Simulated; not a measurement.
Caution: the test for a lower spin-unrestricted solution did not finish.

# H8O20Si8 (charge 0, multiplicity 1)

Level of theory: CAM-B3LYP-D3(BJ)/def2-SVPD // B3LYP-D3(BJ)/def2-SVP.

The HOMO is -10.68 eV. The dipole moment is 0.00 D and the LUMO is 0.03 eV. The HOMO–LUMO gap is 10.71 eV and the total energy comes out as -3824.9018 Ha.

Bond lengths (Å): Si1–O16 1.636, Si1–O19 1.645, Si1–O20 1.645, Si1–O21 1.636, Si2–O15 1.637, Si2–O18 1.644, Si2–O20 1.644, Si2–O23 1.637, Si3–O14 1.643, Si3–O17 1.637, Si3–O19 1.645, Si3–O25 1.637, Si4–O13 1.643, Si4–O17 1.644, Si4–O18 1.639, Si4–O27 1.635, Si5–O11 1.639, Si5–O12 1.644, Si5–O16 1.643, Si5–O29 1.635, Si6–O10 1.645, Si6–O12 1.637, Si6–O15 1.643, Si6–O31 1.637, Si7–O9 1.644, Si7–O11 1.644, Si7–O14 1.637, Si7–O33 1.637, Si8–O9 1.645, Si8–O10 1.645, Si8–O13 1.636, Si8–O35 1.636, O21–H22 0.964, O23–H24 0.964, O25–H26 0.964, O27–H28 0.964, O29–H30 0.964, O31–H32 0.964, O33–H34 0.964, O35–H36 0.964. Angles (°): O16–Si1–O19 109.7, O16–Si1–O20 110.0, O16–Si1–O21 106.9, O19–Si1–O20 108.0, O19–Si1–O21 111.1, O20–Si1–O21 111.1, O15–Si2–O18 110.5, O15–Si2–O20 108.8, O15–Si2–O23 107.7, O18–Si2–O20 108.5, O18–Si2–O23 109.8, O20–Si2–O23 111.5, O14–Si3–O17 110.4, O14–Si3–O19 108.1, O14–Si3–O25 110.6, O17–Si3–O19 109.4, O17–Si3–O25 107.0, O19–Si3–O25 111.3, O13–Si4–O17 107.8, O13–Si4–O18 109.9, O13–Si4–O27 111.5, O17–Si4–O18 109.8, O17–Si4–O27 111.2, O18–Si4–O27 106.6, O11–Si5–O12 109.8, O11–Si5–O16 109.9, O11–Si5–O29 106.6, O12–Si5–O16 107.8, O12–Si5–O29 111.2, O16–Si5–O29 111.5, O10–Si6–O12 109.4, O10–Si6–O15 108.1, O10–Si6–O31 111.3, O12–Si6–O15 110.4, O12–Si6–O31 107.0, O15–Si6–O31 110.6, O9–Si7–O11 108.5, O9–Si7–O14 108.8, O9–Si7–O33 111.5, O11–Si7–O14 110.5, O11–Si7–O33 109.8, O14–Si7–O33 107.7, O9–Si8–O10 108.0, O9–Si8–O13 110.0, O9–Si8–O35 111.1, O10–Si8–O13 109.7, O10–Si8–O35 111.1, O13–Si8–O35 106.9, Si7–O9–Si8 145.0, Si6–O10–Si8 145.3, Si5–O11–Si7 144.3, Si5–O12–Si6 144.9, Si4–O13–Si8 146.7, Si3–O14–Si7 146.8, Si2–O15–Si6 146.8, Si1–O16–Si5 146.7, Si3–O17–Si4 144.9, Si2–O18–Si4 144.3, Si1–O19–Si3 145.3, Si1–O20–Si2 145.0, Si1–O21–H22 116.9, Si2–O23–H24 116.2, Si3–O25–H26 116.6, Si4–O27–H28 117.0, Si5–O29–H30 117.0, Si6–O31–H32 116.6, Si7–O33–H34 116.2, Si8–O35–H36 116.9.
